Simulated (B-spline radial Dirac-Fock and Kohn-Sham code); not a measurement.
**Characteristic X-ray lines: Es**

System: the free einsteinium atom, configuration [Rn] 5f11 6d2 (not the ground configuration).

Calculated with a radial B-spline solver, using multi-electron Dirac-Fock with separately optimised hole states, Breit and Lamb-shift corrections added in first order. A line energy is the difference of two single-hole energies; the list is a selection of electric-dipole transitions between resolved j subshells. Electron correlation is not included.

| line | energy (keV) | wavelength (Å) |
| --- | --- | --- |
| Kβ2' | 137.053 | 0.090465 |
| Kβ2'' | 136.699 | 0.090699 |
| Kβ1 | 133.123 | 0.093135 |
| Kβ3 | 131.826 | 0.094051 |
| Kα1 | 118.010 | 0.10506 |
| Kα2 | 112.528 | 0.11018 |
| Lγ4 | 26.524 | 0.46745 |
| Lγ6 | 25.717 | 0.48211 |
| Lγ3 | 25.452 | 0.48713 |
| Lγ2 | 25.099 | 0.49399 |
| Lγ1 | 24.831 | 0.49931 |
| Lγ5 | 23.976 | 0.51712 |
| Lβ3 | 21.523 | 0.57606 |
| Lβ1 | 21.245 | 0.58358 |
| Lβ5 | 20.249 | 0.61230 |
| Lβ4 | 20.225 | 0.61301 |
| Lβ7 | 19.944 | 0.62167 |
| Lβ2 | 19.413 | 0.63868 |
| Lβ15 | 19.350 | 0.64076 |
| Lη | 18.876 | 0.65684 |
| Lβ6 | 18.494 | 0.67040 |
| Lα1 | 16.012 | 0.77432 |
| Lα2 | 15.764 | 0.78652 |
| Lℓ | 13.394 | 0.92566 |
| Mγ | 4.2992 | 2.8839 |
| Mζ1 | 3.0307 | 4.0909 |
| Mζ2 | 2.9256 | 4.2379 |
